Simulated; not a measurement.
Species: the thorium ion Th13+. Configuration: [Xe] 4f14 5d9. Method: Dirac Kohn-Sham, relativistic LDA (MacDonald-Vosko exchange, VWN5 correlation), spin-unpolarised, spherical densities, finite nucleus; open shells fill j = l - 1/2 first; Fermi nuclear charge, rms radius 5.7848 fm; computed with a radial shooting solver on a logarithmic mesh with Libxc functionals.

Unscreened Slater integrals over Kohn-Sham orbitals (hartree). Large and small components are both included.

| integral | value |
|---|---|
| F0(5d5/2,5d5/2) | 1.0022 |
| F2(5d5/2,5d5/2) | 0.53538 |
| F4(5d5/2,5d5/2) | 0.36684 |
| F0(5d5/2,5d3/2) | 1.0148 |
| F2(5d5/2,5d3/2) | 0.54125 |
| G2(5d5/2,5d3/2) | 0.53979 |
| G4(5d5/2,5d3/2) | 0.36988 |
| F0(5d5/2,5p3/2) | 1.0598 |
| F2(5d5/2,5p3/2) | 0.56075 |
| G1(5d5/2,5p3/2) | 0.70505 |
| G3(5d5/2,5p3/2) | 0.44671 |
| F0(5d5/2,5p1/2) | 1.0988 |
| G3(5d5/2,5p1/2) | 0.41486 |
| F0(5d3/2,5d3/2) | 1.0281 |
| F2(5d3/2,5d3/2) | 0.54842 |
| F0(5d3/2,5p3/2) | 1.0755 |
| F2(5d3/2,5p3/2) | 0.57219 |
| G1(5d3/2,5p3/2) | 0.72512 |
| G3(5d3/2,5p3/2) | 0.45978 |
| F0(5d3/2,5p1/2) | 1.1173 |
| G1(5d3/2,5p1/2) | 0.69130 |
| F0(5p3/2,5p3/2) | 1.1321 |
| F2(5p3/2,5p3/2) | 0.61206 |
| F0(5p3/2,5p1/2) | 1.1832 |
| G2(5p3/2,5p1/2) | 0.60867 |
| F0(5p1/2,5p1/2) | 1.2461 |

Cost: the run behind this took 0.16 s on one thread (processor not recorded).
